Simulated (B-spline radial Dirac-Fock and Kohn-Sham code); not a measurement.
These are calculated numbers from a radial finite-basis atomic code; the model is relaxed Dirac-Fock hole states (ΔSCF) with Breit and QED corrections and a finite nucleus. Free neutral atoms.

Q: Order these X-ray lines by photon energy, lowest first.
A. Fr Mγ
B. Te Lβ1
C. Cs Lβ2
D. Ru Lα1
E. Ra Mζ2
F. Pd Lγ3

A: E (2186.1 eV), D (2559.8 eV), A (3091.5 eV), F (3556.3 eV), B (4030.6 eV), C (4936.9 eV).
